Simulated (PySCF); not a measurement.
Someone meant to run BHANDHLYP/6-31G in PySCF on CH$_{5}$Cl$_{2}$FSi$_{2}$ (SMILES F[SiH2]C[SiH](Cl)Cl), singlet, at a GFN2-xTB geometry.

PySCF was given this input:
```python
from pyscf import gto, scf, dft

mol = gto.Mole()
mol.atom = '''
    Si    2.29343953    0.27342001   -0.08858822
    F     3.53951860   -0.67324329    0.29941483
    C     0.73592044   -0.80151419    0.06555867
    Si   -0.88264836    0.01571487   -0.48645204
    Cl   -2.42296800   -1.25853430   -0.20294806
    Cl   -1.19842823    1.68404234    0.60595164
    H     2.33346990    1.35645035    0.87834335
    H     2.54437404    0.67177814   -1.46520846
    H     0.88437786   -1.71378912   -0.51393079
    H     0.64062276   -1.12440278    1.10482673
    H    -0.86137529    0.39671310   -1.89261324
'''
mol.basis = '6-31g'
mol.verbose = 3
mol.build()

mf = dft.RKS(mol)
mf.xc = '50*HF + 0.5*B88, LYP'
mf.kernel()
```

What the program printed (banner, timings and long lists left out):

```
converged SCF energy = -7796.14964186692
```

Problem. Find the mistake and give the fix.

Solution. Exact exchange was typed in per cent. The run ends without an error, but with the wrong result: -7796.14964 Eh against -1640.19331 Eh for the correct input (-6155.96 Eh). Signs: functional in use 50*HF + 0.5*B88, LYP in place of bhandhlyp. Mend: '0.5*HF + 0.5*B88, LYP'.
```diff
 mf = dft.RKS(mol)
-mf.xc = '50*HF + 0.5*B88, LYP'
+mf.xc = 'bhandhlyp'
 mf.kernel()
```
